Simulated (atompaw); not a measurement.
# Pseudopotential generation for platinum: PAW (atompaw), PBE, scalar-relativistic.

```json
{
  "Element": "Pt",
  "Generator": "atompaw 4.2.0.5",
  "Type": "PAW",
  "Functional": "PBE",
  "Relativity": "scalar-relativistic",
  "Frozen core": "[Xe] 4f14",
  "Valence charge": "10",
  "Reference configuration": "5d9 6s1 6p0",
  "Partial waves": "6s (bound): rc 3.00 bohr; 6s channel at 2.35 Ry: rc 3.00 bohr; 6p (bound, empty): rc 3.00 bohr; 6p channel at 2.25 Ry: rc 3.00 bohr; 5d (bound): rc 1.55 bohr; 5d channel at 1.85 Ry: rc 1.55 bohr",
  "Local potential": "vpsmatchnc scheme with l = 3 at 0.5 Ry, radius 2.60 bohr",
  "Core correction": "smooth core density matched at 2.20 bohr",
  "Augmentation charge": "besselshape compensation charge, radius 2.85 bohr; PAW radius 3.00 bohr; waves and projectors: custom polynom2 7 10 vanderbiltortho"
}
```

All-electron outer shells of the reference configuration (PBE, scalar-relativistic, ld1.x):

| shell | level (eV) | outermost node (bohr) | outermost maximum (bohr) |
| --- | --- | --- | --- |
| 4f | -70.08 | – | 0.38 |
| 5p | -56.02 | 0.53 | 0.98 |
| 5d | -6.14 | 0.57 | 1.26 |
| 6s | -5.66 | 1.14 | 2.38 |
| 6p | -0.84 | 1.36 | 3.69 |

What the tests gave:

```json
{
 "Cutoffs needed": "80 Ry and 300 Ry (the cutoffs (Ry, on a coarse ladder) from which the occupation-weighted sum of valence levels, in a spherical-Bessel basis at the reference potential, stays within 10 and 1 mRy of its value at 400 Ry)",
 "Ghost test": "ghost state, extra bound levels that the all-electron valence spectrum of the same l lacks: s at -13.4 eV; a true bound ghost makes a file unfit for plane-wave use (spherical-Bessel basis up to 400 Ry, 20 bohr box)",
 "Lowest eigenvalue of the overlap operator": "0.76 (s channel)",
 "Overlap eigenvalues printed by atompaw (projector basis)": "0.0833, 1.38, 2.44, 21.3, 62.9, 81.2",
 "Share of each valence orbital outside the PAW sphere": "6s 40 %, 6p 83 %, 5d 7 %"
}
```

Generation and tests took about 6.7 s on one core of a shared server CPU.
